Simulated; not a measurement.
Consider the formal exchange of groups at a Te–B bond: `OB(O)[TeH]` + `CCF` → `CC(F)[TeH]` + `OBO`.

Computed with an electronic-structure code on PBE0-D4/def2-TZVP structures; ΔE is electronic, products minus reactants. CCSD(T)/CBS adds triple-zeta CCSD(T) − MP2 to the extrapolated MP2 energy (def2 sets, frozen cores). This one scheme is used for every species. Functionals use def2-TZVPP. def2 core potentials past Kr. For Te outer-core shells are correlated without core-valence functions, which leaves a few kJ/mol of doubt a bond. Each species was taken in one conformer, which may not be the lowest.

`OB(O)[TeH]`:

Z-matrix (Å, degrees):
```
B
O 1 1.354
Te 1 2.206 2 120.4
O 1 1.352 2 116.8 3 -180.0
H 2 0.957 1 115.7 3 0.0
H 3 1.657 1 93.3 2 -179.8
H 4 0.957 1 114.6 2 180.0
```

`CCF`:

```xyz
8

C     0.706    0.218    0.215
C    -0.698   -0.145   -0.182
F    -0.723   -1.412   -0.742
H     0.721    1.218    0.656
H     1.367    0.215   -0.654
H     1.095   -0.488    0.951
H    -1.098    0.550   -0.927
H    -1.370   -0.156    0.682
```

`CC(F)[TeH]`:

Cartesian coordinates in Å:
```
C 0.253 0.307 -0.920
C 0.061 0.386 0.565
F 1.139 1.016 1.147
Te -0.066 -1.561 1.544
H 1.148 -0.264 -1.167
H -0.607 -0.178 -1.385
H 0.347 1.317 -1.332
H -0.836 0.943 0.842
H -1.440 -1.966 0.707
```

`OBO`:

Cartesian coordinates in Å:
```
O -0.065 -0.671 0.860
B 0.258 0.198 -0.140
O -0.684 0.544 -1.047
H 0.667 -0.855 1.452
H 1.353 0.671 -0.247
H -1.529 0.114 -0.878
```

```json
{"level": "PBE-D4", "ΔE (kJ/mol)": "73.5"}
{"level": "r2SCAN", "ΔE (kJ/mol)": "78.0"}
{"level": "SCS-MP2/def2-QZVPP", "ΔE (kJ/mol)": "73.3"}
{"level": "CCSD/CBS(def2)", "ΔE (kJ/mol)": "74.4"}
```

Question: What does CCSD(T)/CBS give? (An estimate is asked.)

Answer: the program gave: +73.0 kJ/mol. The listed levels differ from it by 0.5, 5.0, 0.3, 1.4 kJ/mol.

Largest T1 diagnostic among the species: 0.013.

From PBE to PBE0 (25 % exact exchange), in def2-TZVPP and without D4, ΔE moves by +5.2 kJ/mol. In def2-TZVPP, CCSD(T) changes the Hartree–Fock value by −7.8 kJ/mol (the triples alone add −1.4 kJ/mol) and MP2 changes it by −5.2 kJ/mol.

CCSD(T)/CBS has its own doubt, a few kJ/mol and more with outer-core shells, so smaller differences from it don't rank the levels.

Wall-clock times of runs on species here (6 to 9 atoms): PBE-D4/def2-TZVPP single point (4 runs), 1.6 to 3 s each; PBE0-D4/def2-TZVPP single point (4 runs), 1.6 to 4.9 s each; MP2/def2-QZVPP single point (3 runs), 10 to 18 s each; PBE0-D4/def2-TZVP relaxation (4 runs), 9.5 to 52 s each; CCSD(T)/def2-TZVPP single point (4 runs), 9.5 s to 1.9 min each; PBE0-D4/def2-TZVP vibrational analysis (3 runs), 30 s to 2.1 min each. They ran on 2 to 4 threads of AMD EPYC 7R13 or virtual AMD Turin (where recorded). Some hosts were shared, so the times are rough. The program was a development build.
